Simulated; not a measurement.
Gas-phase electronic energies from the program, PBE0-D4/def2-TZVP geometries. CCSD(T)/CBS is the MP2 limit (def2-TZVPP, def2-QZVPP) plus CCSD(T) − MP2 in def2-TZVPP, frozen cores. This one scheme is used for every species. DFT in def2-TZVPP. B3LYP here is the variant with VWN-RPA as its local correlation; programs differ in this. def2 core potentials past Kr. For In outer-core shells are correlated without core-valence functions, which leaves a few kJ/mol of doubt a bond. One conformer a species, not always the lowest.

Consider the ligand exchange at the In–O bond: `CC[O][In]([CH3])[Cl]` + HCl → `[CH3][In]([Cl])[Cl]` + `CCO`.

```json
{"level": "ωB97X-V", "ΔE (kcal/mol)": "-20.8"}
{"level": "B2PLYP", "ΔE (kcal/mol)": "-20.8"}
{"level": "B3LYP", "ΔE (kcal/mol)": "-22.2"}
{"level": "HF/def2-QZVPP", "ΔE (kcal/mol)": "-26.9"}
```

**Question.** What does CCSD(T)/CBS give? (Estimate.)

**Answer.** The program gave: -19.2 kcal/mol. The listed levels differ from it by -1.6, -1.6, -3.0, -7.7 kcal/mol.

Largest T1 diagnostic among the species: 0.014.

The D4 term adds +1.9 kcal/mol with B3LYP and +1.1 kcal/mol with PBE0; it sums over pairs of atoms, weighted by their polarisabilities, and B3LYP, whose exchange is more repulsive, gets the larger term. From PBE to PBE0 (25 % exact exchange), in def2-TZVPP and without D4, ΔE moves by −2.2 kcal/mol. In def2-TZVPP, CCSD(T) changes the Hartree–Fock value by +7.9 kcal/mol (the triples alone add +1.1 kcal/mol) and MP2 changes it by +7.8 kcal/mol.

CCSD(T)/CBS has its own doubt, a few kJ/mol and more with outer-core shells, so smaller differences from it don't rank the levels.

Wall times of runs on species here (2 to 9 atoms): CCSD(T)/def2-QZVPP single point, 0.95 s on 2 threads; PBE0-D4/def2-TZVP vibrational analysis (3 runs), 1.5 s to 1.7 min each on 2 to 4 threads. The processor was Arm Neoverse V1 (where recorded). Some hosts were shared, so the times are rough. The program was a development build.
